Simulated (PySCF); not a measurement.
Compound: C3H12Ge2Si.
SMILES with atom numbers: `[CH2:1]=[CH:2][Ge@@H:3]([CH3:4])[GeH2:5][SiH3:6]` (hydrogens: H7, H8 on C1; H9 on C2; H10 on Ge3; H11, H12, H13 on C4; H14, H15 on Ge5; H16, H17, H18 on Si6)

Computed with PySCF at PBE0/pcSseg-1 and PBE0/def2-SVPD, non-relativistic, on one gas-phase PBE0-D3(BJ)/def2-SVP geometry that isn't relaxed in the solvent. The solvent is an IEF-PCM continuum (cavity from Bondi-type radii × 1.2). Only the electrostatic response of the medium enters. Spin–orbit coupling is left out although an atom past zinc is present.

Gas phase at PBE0/pcSseg-1: HOMO -7.63 eV, LUMO -0.33 eV, dipole 0.81 D.

Problem. What does the continuum do to the energy, the frontier levels and the dipole at PBE0/pcSseg-1 in chloroform and tetrahydrofuran?

Solution. 
| solvent | ε | E(solvent) − E(gas) (kcal/mol) | polarisation term (kcal/mol) | distortion of the solute (kcal/mol) | HOMO (eV) | LUMO (eV) | dipole (D) |
| --- | --- | --- | --- | --- | --- | --- | --- |
| chloroform | 4.711 | -1.09 | -1.15 | 0.06 | -7.54 | -0.25 | 0.97 |
| tetrahydrofuran | 7.426 | -1.26 | -1.34 | 0.08 | -7.53 | -0.25 | 0.99 |

The polarisation term is half the interaction of the solute with the surface charges that it induces; the rest is the cost of distorting the solute's density. The sum is the electrostatic part of solvation alone. From chloroform to tetrahydrofuran the lowering changes by a factor 1.16, Onsager's factor (ε − 1)/(2ε + 1) by 1.14 and ε itself by 1.6.

Problem. Which IAO charges (PBE0/pcSseg-1) respond most in chloroform (means over atoms taken as equivalent)?

Solution. 
```tsv
atoms	environment	gas (e)	solvent (e)	change
C1	terminal =CH2 carbon	-0.274	-0.281	-0.007
H9	vinylic hydrogen	+0.149	+0.154	+0.005
C2	alkene CH carbon	-0.378	-0.383	-0.005
H7	vinylic hydrogen	+0.149	+0.153	+0.004
H10	Ge–H hydrogen	-0.087	-0.091	-0.004
H8	vinylic hydrogen	+0.137	+0.140	+0.003
C4	sp3 carbon bound to germanium	-0.665	-0.667	-0.002
H11/H12/H13	methyl hydrogen	+0.153	+0.155	+0.002
H15	Ge–H hydrogen	-0.057	-0.059	-0.002
Si6	SiH3 silicon	+0.298	+0.300	+0.002
H14	Ge–H hydrogen	-0.054	-0.056	-0.002
Ge3	germanium bonded to 2 C, Ge and H	+0.563	+0.564	+0.001
```

Gas phase at PBE0/def2-SVPD: HOMO -7.53 eV, LUMO -0.41 eV, dipole 0.82 D.

Problem. What does the continuum do to the energy, the frontier levels and the dipole at PBE0/def2-SVPD in chloroform?

Solution. 
```csv
solvent,ε,E(solvent) − E(gas) (kcal/mol),polarisation term (kcal/mol),distortion of the solute (kcal/mol),HOMO (eV),LUMO (eV),dipole (D)
chloroform,4.711,-1.07,-1.14,0.07,-7.44,-0.33,1.00
```

Problem. How does the static polarisability (PBE0/def2-SVPD, frozen core, with the continuum's full static response) change?

Solution. 
```
    medium  isotropic (au)  principal values (au)  ⟨r²⟩ of the electrons (bohr²)
       gas           133.8    119.8, 131.2, 150.2                         1761.7
chloroform           172.7    156.9, 168.0, 193.2                         1761.6
```

The isotropic value in chloroform is 1.29 times the gas-phase one; no cavity-field correction is applied. ⟨r²⟩ is taken about the centre of nuclear charge.

On one thread, Arm Neoverse V2 (aarch64), shared host with 96 logical CPUs at a one-minute load of 15, this took 33 s wall and 1.3 GiB of memory at its peak. This is the whole shielding run at PBE0/pcSseg-1 in tetrahydrofuran, SCF included.

The values belong to the conformer `[CH2:1]=[CH:2][Ge@@H:3]([CH3:4])[GeH2:5][SiH3:6]`: C1–C2–Ge3–C4 -127°, C2–Ge3–Ge5–Si6 -60°.
